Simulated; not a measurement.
## Abstraction of Cl: SbCl3 + CH3 → SbCl2 + CH3Cl

Species: SbCl3 `[Cl][Sb]([Cl])[Cl]`, singlet; CH3 (methyl radical) `[CH3]`, doublet; SbCl2 `[Cl][Sb][Cl]`, doublet; CH3Cl (chloromethane) `CCl`, singlet. A radical takes Cl: the energy is the difference in strength between the Sb–Cl bond broken and the C–Cl bond made.

Shapes, held fixed at every level: PBE0-D4/def2-TZVP. Programs: an electronic-structure code. The zero-point and thermal change to 298 K, harmonic and unscaled (PBE0-D4/def2-TZVP), is +12.8 kJ/mol.

| level | kind | ΔH(298 K) (kJ/mol) | less CCSD(T)/def2-TZVPP | core time (sum over the molecules) |
| --- | --- | --- | --- | --- |
| HF/def2-SVP | Hartree–Fock | -7.1 | +15.9 | – |
| r2SCAN-D4/def2-TZVPP | meta-GGA | -3.2 | +19.8 | 38 s |
| BHLYP-D4/def2-TZVPP | global hybrid | -10.8 | +12.2 | 22 s |
| PBE0-D4/def2-TZVPP | global hybrid | -19.9 | +3.1 | 21 s |
| wB97M-V/def2-TZVPP | range-separated hybrid | -27.0 | -4.0 | 78 s |
| wB97X-V/def2-TZVPP | range-separated hybrid | -24.9 | -1.9 | 51 s |
| B2PLYP/def2-TZVPP | double hybrid | -20.2 | +2.8 | 32 s |
| CCSD(T)/def2-TZVPP | coupled cluster or CI | -23.0 | 0.0 | 2.5 min |

The highest level, CCSD(T)/def2-TZVPP, gives ΔH(298 K) = -23.0 kJ/mol; the levels span -27.0 to -3.2. The column of differences is taken from that level and isn't an error. No measured value is set beside it here. Open shells run unrestricted unless RO is named. For atoms past krypton def2 sets carry core potentials with scalar relativity. Correlated rows may include outer-core shells of Sb, which these sets cover unevenly. Core time is wall time times threads, on shared x86 and Arm servers, and rough.

Timing: 36 timed runs behind this (inputs of 3 to 5 atoms) took 0.35 to 58 s of wall time each (median 3.3 s), on 2 threads (processor not recorded). Of these: CCSD(T)/def2-SVP single point (4 runs), 0.4 to 3.3 s each; BHLYP-D4/def2-TZVPP single point (4 runs), 0.35 to 6 s each; wB97M-V/def2-TZVPP single point (4 runs), 1.4 to 23 s each; PBE0-D4/def2-TZVP vibrational analysis (4 runs), 3.1 to 58 s each. The times give a sense of scale, and aren't a controlled comparison. The program was a development build.
